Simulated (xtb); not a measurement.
xtb input (GFN-FF):

```bash
xtb mol.xyz --gfnff --opt tight --chrg 0 --uhf 1
```
mol.xyz:
```
3

Sn    -0.29848630     0.39766757    -0.25872627
O     -1.41522141    -1.25126032    -0.29809351
Cl     1.54388745    -0.58078211     0.90123890
```

Output:

```
           -------------------------------------------------
          |                Calculation Setup                |
           -------------------------------------------------

          ==================== Thresholds ====================
          CN  :   150.00000
          rep :   500.00000
          disp:  2500.00000
          HB1 :   250.00000
          HB2 :   450.00000

          Pauling EN used:
          Z : 8  EN :  3.44
          Z :17  EN :  3.16
          Z :50  EN :  1.96
          electric field strengths (au): 0.000

           -------------------------------------------------
          |           Force Field Initialization            |
           -------------------------------------------------

          distances ...
          ----------------------------------------
          generating topology and atomic info file ...
          pair mat ...
          computing topology distances matrix with Floyd-Warshall algo ...
          making topology EEQ charges ...
          #fragments for EEQ constrain: 1
          ----------------------------------------
          generating topology and atomic info file ...
          pair mat ...
          computing topology distances matrix with Floyd-Warshall algo ...
          making topology EEQ charges ...
          #fragments for EEQ constrain: 1
          rings ...
          # BATM   0
          # H in HB   0
          doing iterative Hueckel for 2 subsystem(s) ...

  atom   neighbors  erfCN metchar sp-hybrid imet pi  qest     coordinates
    1  Sn      2    1.90   0.03         2    0    0   0.462   -0.564057    0.751483   -0.488922
    2  O       1    0.97   0.00         2    0    0  -0.374   -2.674381   -2.364539   -0.563315
    3  Cl      1    0.96   0.00         0    0    0  -0.087    2.917524   -1.097519    1.703095

          #atoms :   3
          #bonds :   2
          #angl  :   1
          #tors  :   0
          #nmol  :   1
          #optfrag :   1
           -------------------------------------------------
          |                   G F N - F F                   |
          |          A general generic force-field          |
          |                  Version 1.0.3                  |
           -------------------------------------------------
          Number of HB bonds (bound hydrogen)     0
          Number of HB bonds (unbound hydrogen)   0
          Number of XB bonds                      0

 E+G (total)                   0 d,  0 h,  0 min,  0.000 sec
[...]
........................................................................
     iter. time                 ...        0 min,  0.000 sec
 * total energy  :    -0.1793656 Eh     change       -0.2152714E-04 Eh
   gradient norm :     0.0005599 Eh/α   predicted    -0.2351566E-04 (   9.24%)
   displ. norm   :     0.0046123 α      lambda       -0.1585083E-05
   maximum displ.:     0.0043970 α      in ANC's #2, #1, #3, ...

........................................................................
.............................. CYCLE    6 ..............................
........................................................................
     iter. time                 ...        0 min,  0.000 sec
 * total energy  :    -0.1793660 Eh     change       -0.4018429E-06 Eh
   gradient norm :     0.0003549 Eh/α   predicted    -0.7934495E-06 (  97.45%)
   displ. norm   :     0.0028773 α      lambda       -0.4286762E-06
   maximum displ.:     0.0022609 α      in ANC's #1, #2, #3, ...

   *** GEOMETRY OPTIMIZATION CONVERGED AFTER 6 ITERATIONS ***

------------------------------------------------------------------------
 total energy gain   :        -0.0078689 Eh       -4.9378 kcal/mol
 total RMSD          :         0.1345782 a0        0.0712 Å
 total power (kW/mol):        -3.4433143 (step)********** (real)
------------------------------------------------------------------------

 ANCopt (total)                0 d,  0 h,  0 min,  0.001 sec
 optimizer setup                ...        0 min,  0.000 sec (  9.298%)
 model hessian                  ...        0 min,  0.000 sec ( 15.363%)
 ANC generation                 ...        0 min,  0.000 sec ( 11.831%)
 coordinate transformation      ...        0 min,  0.000 sec (  2.286%)
 single point calculation       ...        0 min,  0.000 sec ( 13.894%)
 optimization log               ...        0 min,  0.000 sec ( 11.196%)
 hessian update                 ...        0 min,  0.000 sec (  1.140%)
 rational function              ...        0 min,  0.000 sec ( 14.991%)

================
 final structure:
================
3
 xtb: 6.7.1 (edcfbbe)
Sn          -0.32796241709817        0.33644755026202       -0.25452634599870
O           -1.34566711125878       -1.19164040195939       -0.28288760157171
Cl           1.50380926835696       -0.57918200830263        0.88183306757042
Note: The following floating-point exceptions are signalling: IEEE_UNDERFLOW_FLAG IEEE_DENORMAL
normal termination of xtb

 Bond Distances (Angstroems)
 ---------------------------
Sn1-O2=1.8362        Sn1-Cl3=2.3420       O2-Sn1=1.8362        Cl3-Sn1=2.3420
 Sn O  Rav=1.8362 sigma=0.0000  Rmin=1.8362  Rmax=1.8362     1
 Sn Cl Rav=2.3420 sigma=0.0000  Rmin=2.3420  Rmax=2.3420     1

 selected bond angles (degree)
 --------------------
Cl3-Sn1-O2= 96.64

 selected dihedral angles (degree)
 ---------------------------------

           -------------------------------------------------
          |                Final Singlepoint                |
           -------------------------------------------------
         :::::::::::::::::::::::::::::::::::::::::::::::::::::
         ::                     SUMMARY                     ::
         :::::::::::::::::::::::::::::::::::::::::::::::::::::
         :: total energy              -0.179365956253 Eh    ::
         :: gradient norm              0.000354961809 Eh/a0 ::
         ::.................................................::
         :: bond energy               -0.106661086330 Eh    ::
         :: angle energy               0.000268676795 Eh    ::
         :: torsion energy             0.000000000000 Eh    ::
         :: repulsion energy           0.023916538166 Eh    ::
         :: electrostat energy        -0.095652398407 Eh    ::
         :: dispersion energy         -0.001237686476 Eh    ::
         :: HB energy                  0.000000000000 Eh    ::
         :: XB energy                  0.000000000000 Eh    ::
         :: bonded atm energy          0.000000000000 Eh    ::
         :: external energy            0.000000000000 Eh    ::
         :: add. restraining           0.000000000000 Eh    ::
         :: total charge              -0.000000000000 e     ::
         :::::::::::::::::::::::::::::::::::::::::::::::::::::

           -------------------------------------------------
          |                Property Printout                |
           -------------------------------------------------

molecular dipole:
                 x           y           z       tot (Debye)
 q only:        0.457       1.420      -0.205       3.828
           -------------------------------------------------
          |                Geometry Summary                 |
           -------------------------------------------------

      molecular mass/u    :      170.1624551
   center of mass at/Å    :       -0.0420062       0.0020009      -0.0204352
  moments of inertia/u·Å² :        0.4473568E+02   0.1613973E+03   0.2061330E+03
rotational constants/cm⁻¹ :        0.3768274E+00   0.1044481E+00   0.8178038E-01

optimized geometry written to: xtbopt.xyz

           -------------------------------------------------
          | TOTAL ENERGY               -0.179365956253 Eh   |
          | GRADIENT NORM               0.000354961809 Eh/α |
           -------------------------------------------------
########################################################################
[WARNING] Runtime exception occurred
-1- gfnff_setup: Could not read topology file.
########################################################################

------------------------------------------------------------------------
------------------------------------------------------------------------
 total:
 SCF:
 ANC optimizer:
```
